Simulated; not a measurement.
**1,2-elimination**

Start structure (C2H8BN, closed shell), relaxed at PBE0-D4/def2-TZVP:

```tsv
atom	x (Å)	y (Å)	z (Å)
B1	0.3992	-0.0319	0.9698
N2	-0.3948	0.9217	0.3377
C3	-0.9229	0.9222	-1.0056
C4	0.9023	-1.3643	0.3101
H5	1.9968	-1.4018	0.3446
H6	0.7022	0.2200	2.1069
H7	-0.6525	1.7385	0.8681
H8	-0.6115	0.0189	-1.5271
H9	-0.5623	1.7825	-1.5785
H10	-2.0173	0.9508	-1.0067
H11	0.5646	-2.2204	0.9047
H12	0.5961	-1.5360	-0.7240
```

The step: C₂H₈BN ([CH3][BH][NH][CH3]) → CH₅N ([CH3][NH2]) + CH₃B ([BH][CH2]) (still joined by a long B–N bond); bonds formed: N2–H5; bonds broken: C4–H5; bonds weakened to dative contacts: B1–N2. Program: an electronic-structure code. Basis: def2-TZVPP and def2-QZVPP. Cores are frozen in the correlated methods. Extrapolation: Hartree–Fock as exp(−7.88 √X), correlation as X^−2.97. Energies below are by CCSD(T) at an estimated basis limit (MP2 extrapolated from triple and quadruple zeta, plus CCSD(T) − MP2 in triple zeta).

(1) What are the electronic barrier and the energy of the step, from the start structure to the end structure? (Judge from chemistry; the value comes from the calculation.)

The T1 diagnostic stays at or below 0.012.

Answers

(1) By the calculation: Barrier 3.344 eV; step energy 1.902 eV (uphill); reverse barrier, their difference, 1.442 eV. Barrier and step energy count from the start structure, the reverse barrier from the end structure.

The saddle point: One imaginary mode of 1684i cm⁻¹.
```json
{"pair": "N2–H5", "start (Å)": "3.33", "saddle (Å)": "1.33", "end (Å)": "1.02"}
{"pair": "B1–N2", "start (Å)": "1.39", "saddle (Å)": "1.55", "end (Å)": "1.60"}
{"pair": "C4–H5", "start (Å)": "1.10", "saddle (Å)": "1.55", "end (Å)": "2.52"}
```

Zero-point energy (harmonic, PBE0-D4): ZPE is 2.862 eV at the start and 2.716 eV at the saddle, so the barrier goes from 3.344 to 3.197 eV.

First-order rate constant out of the start structure at 698 K by transition-state theory, with harmonic vibrational free energies alone and no tunnelling: ΔA‡ = 3.251 eV, so k = (kB T/h) exp(−ΔA‡/kB T) ≈ 10^-10 s⁻¹ (an order of magnitude at best: rotation, the number of equivalent paths and anharmonicity are left out).

Labels in which every atom is bracketed show which atoms are joined, not bond orders.

For scale, one of the runs: CCSD(T)/def2-TZVPP, 236 basis functions, launched by `dft run in.yaml --threads 4 --pin off --events-out ev --progress --plain --max-ram 9574MiB`. Time: 92 s of wall clock on 4 CPU threads of an Intel Xeon; the host was shared. Peak host memory: 4.5 GiB.
